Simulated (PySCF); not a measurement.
HOMO–LUMO gap of the Kohn–Sham levels of molecules with a metal or metalloid centre, at PBE and at PBE0.

Values in eV, from PySCF. Where two bases are given, the first is that of PBE. PBE0 is a level with its own limits.

```
system                                    basis   PBE   PBE0  PBE − PBE0
------------------------------------  ---------  ----  -----  ----------
COCCO[SiH3] singlet                   def2-TZVP  5.81   8.16       -2.35
CS[SiH2][SiH2]O[SiH3] singlet         def2-TZVP  3.69   5.73       -2.04
C[Si](C)(C)[SiH2][SiH2]S singlet       def2-SVP  4.66   6.65       -1.99
[SeH]C[SiH2][SeH] singlet             def2-TZVP  4.26   6.28       -2.01
CO/C=[CH]\[GeH3] singlet              def2-TZVP  4.68   6.81       -2.14
[GeH3][CH2]Cc1ccccc1 singlet           def2-SVP  5.00   6.91       -1.91
OB(O)C[SiH2]O[SiH3] singlet           def2-TZVP  6.10   8.32       -2.22
COc1ccc([SiH3])s1 singlet             def2-TZVP  3.91   5.77       -1.86
O[SiH2][SiH3] singlet                 def2-TZVP  5.28   7.37       -2.09
CSC[SiH2]SC singlet                   def2-TZVP  4.16   6.24       -2.07
[GeH4] singlet                        def2-TZVP  8.51  10.71       -2.21
B[SiH2][SiH2]Cl singlet               def2-TZVP  4.21   6.22       -2.01
F[Si](F)(F)[SiH2][Si](F)(F)F singlet  def2-TZVP  6.31   8.50       -2.19
C=C[SiH2]F singlet                    def2-TZVP  5.21   7.33       -2.12
O[CH2][GeH3] singlet                  def2-TZVP  6.26   8.80       -2.54
BCCc1ccccc1 singlet                    def2-SVP  3.70   5.75       -2.06
C=CC[SiH2]SC singlet                  def2-TZVP  4.51   6.68       -2.17
F[Si](F)(F)/C=C\[Si](F)(F)F singlet   def2-TZVP  5.07   7.20       -2.14
C[Si](C)(C)c1ccc(F)cc1 singlet         def2-SVP  4.73   6.70       -1.97
F[SiH2]Br singlet                     def2-TZVP  6.38   8.55       -2.17
Nc1ccc([SiH3])cc1 singlet              def2-SVP  4.00   5.92       -1.92
[GeH3][SiH2][SeH] singlet             def2-TZVP  4.50   6.42       -1.92
CC(C)(C)[SiH2][SiH2]N singlet          def2-SVP  4.71   6.98       -2.27
C#C[SiH2]SC singlet                   def2-TZVP  4.23   6.32       -2.09
```

Q: What do these rows say about the size and sign of the difference from PBE0?

A: The mean difference from PBE0 is -2.10 eV (median -2.09) and the mean absolute one 2.10 eV (median 2.09); PBE lies above in 0 and below in 24 of 24 cases. It is closest for COc1ccc([SiH3])s1 singlet (-1.86), [GeH3][CH2]Cc1ccccc1 singlet (-1.91), [GeH3][SiH2][SeH] singlet (-1.92) and furthest off for O[CH2][GeH3] singlet (-2.54), COCCO[SiH3] singlet (-2.35), CC(C)(C)[SiH2][SiH2]N singlet (-2.27).
